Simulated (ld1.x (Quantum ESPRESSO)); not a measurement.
Zr (Z = 40): RRKJ pseudisation with LDA (PZ), fully relativistic reference atom.

ld1.x (Quantum ESPRESSO) 7.5 input, shortened:

```
&input
   title='Zr', zed=40., rel=2, dft='PZ', iswitch=3,
   config='[Kr] 4d2 4f-2 5s2 5p0', rel_dist='average'
 /
 &inputp
   pseudotype=2, tm=.false., rho0=0.001, lloc=1,
   nlcc=.true., new_core_ps=.true., rcore=0.65
 /
4
5S  1  0   2.00   0.00  2.25  2.25  0.0
4D  3  2   2.00   0.00  1.80  1.80  0.0
4F  4  3  -2.00  -0.15  2.25  2.25  0.0
4P  2  1   6.00   0.00  1.25  1.25  0.0
 &test
   configts(1)='4p6 4d2 5s2 5p0'
 /
```

Open shells are filled in proportion to 2j + 1 (rel_dist='average').

All-electron outer shells of the reference configuration (LDA (PZ), scalar-relativistic, ld1.x):

| shell | level (eV) | outermost node (bohr) | outermost maximum (bohr) |
| --- | --- | --- | --- |
| 3d | -174.95 | – | 0.35 |
| 4s | -54.51 | 0.55 | 1.08 |
| 4p | -32.50 | 0.56 | 1.17 |
| 5s | -4.60 | 1.47 | 3.11 |
| 4d | -3.74 | 0.58 | 1.61 |
| 5p | -1.55 | 1.70 | 4.15 |

(1) Is a potential produced?

## Answers

(1) No. ld1.x (Quantum ESPRESSO) 7.5 stopped with "compute_chi: n is too large": the Bessel-function wave could not be built (negative determinant in compute_phi), and the routine for χ then failed on it.

The run behind this lasted 0.14 s of wall time on one thread (processor not recorded).
